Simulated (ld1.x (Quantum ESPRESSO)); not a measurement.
Plane-wave convergence, PAW potential for neptunium (Np)

- Element: neptunium
- Generator: ld1.x (Quantum ESPRESSO) 7.5
- Type: PAW
- Functional: BLYP
- Relativity: scalar-relativistic
- Frozen core: [Xe] 4f14 5d10
- Valence charge: 15
- Reference configuration: 5f4 6s2 6p6 6d1 7s2 7p0
- Partial waves: 6s (bound): rcut 1.80, rcutus 2.40 bohr; 7s (bound): rcut 1.80, rcutus 2.40 bohr; 6p (bound): rcut 2.35, rcutus 2.95 bohr; 7p (bound, empty): rcut 2.35, rcutus 2.95 bohr; 6d (bound): rcut 2.85, rcutus 3.55 bohr; 6d channel at 2.1 Ry: rcut 2.85, rcutus 3.55 bohr; 5f (bound): rcut 1.55, rcutus 1.65 bohr; 5f channel at 1.6 Ry: rcut 1.55, rcutus 1.65 bohr
- Local potential: all-electron potential smoothed inside 3.05 bohr (lloc = -1)
- Core correction: Bessel-smoothed model core inside 1.20 bohr
- Augmentation charge: PSQ, inside the norm-conserving radii

The pseudo-atom Hamiltonian at the reference potential is diagonalised in spherical Bessel functions j_l(qr) that vanish at 20 bohr, with q² up to the cutoff. All-electron valence levels (Ry): 6s -3.6574, 7s -0.3068, 6p -1.7470, 7p -0.0760, 6d -0.1549, 5f -0.2961.

Problem. How do the lowest levels (Ry) of each channel move with the cutoff, and are there ghosts?

Solution.

| cutoff (Ry) | s #1 | s #2 | p #1 | p #2 | p #3 | d #1 | d #2 | f #1 | Σ f·Δε (mRy) |
| --- | --- | --- | --- | --- | --- | --- | --- | --- | --- |
| 8 | -3.6515 | -0.2833 | -1.7450 | -0.0598 | 0.0523 | -0.1547 | 0.0452 | 0.0884 | 1608.7 |
| 12 | -3.6569 | -0.3020 | -1.7466 | -0.0719 | 0.0469 | -0.1549 | 0.0452 | 0.0883 | 1550.7 |
| 15 | -3.6570 | -0.3054 | -1.7469 | -0.0756 | 0.0452 | -0.1549 | 0.0452 | 0.0882 | 1541.6 |
| 21 | -3.6574 | -0.3067 | -1.7469 | -0.0757 | 0.0452 | -0.1549 | 0.0452 | 0.0876 | 1535.5 |
| 30 | -3.6574 | -0.3068 | -1.7470 | -0.0759 | 0.0451 | -0.1549 | 0.0452 | -0.1361 | 640.4 |
| 40 | -3.6574 | -0.3068 | -1.7470 | -0.0759 | 0.0451 | -0.1549 | 0.0452 | -0.2699 | 105.2 |
| 45 | -3.6574 | -0.3068 | -1.7470 | -0.0759 | 0.0451 | -0.1549 | 0.0452 | -0.2908 | 21.5 |
| 55 | -3.6574 | -0.3068 | -1.7470 | -0.0759 | 0.0451 | -0.1549 | 0.0452 | -0.2949 | 5.2 |
| 70 | -3.6574 | -0.3068 | -1.7470 | -0.0759 | 0.0451 | -0.1549 | 0.0452 | -0.2954 | 3.0 |
| 80 | -3.6574 | -0.3068 | -1.7470 | -0.0759 | 0.0451 | -0.1549 | 0.0452 | -0.2960 | 0.9 |
| 100 | -3.6574 | -0.3068 | -1.7470 | -0.0759 | 0.0451 | -0.1549 | 0.0452 | -0.2961 | 0.5 |
| 400 | -3.6574 | -0.3068 | -1.7470 | -0.0759 | 0.0451 | -0.1549 | 0.0452 | -0.2962 | 0.0 |

Result: no extra level below or beside the all-electron valence levels (s, p, d, f tested); 10 mRy is reached at 50 Ry and 1 mRy at 80 Ry.

Test run stopped at test 1 of 7 (negative rho).

Run time: the calculation behind this took 2.4 s on one thread (processor not recorded).
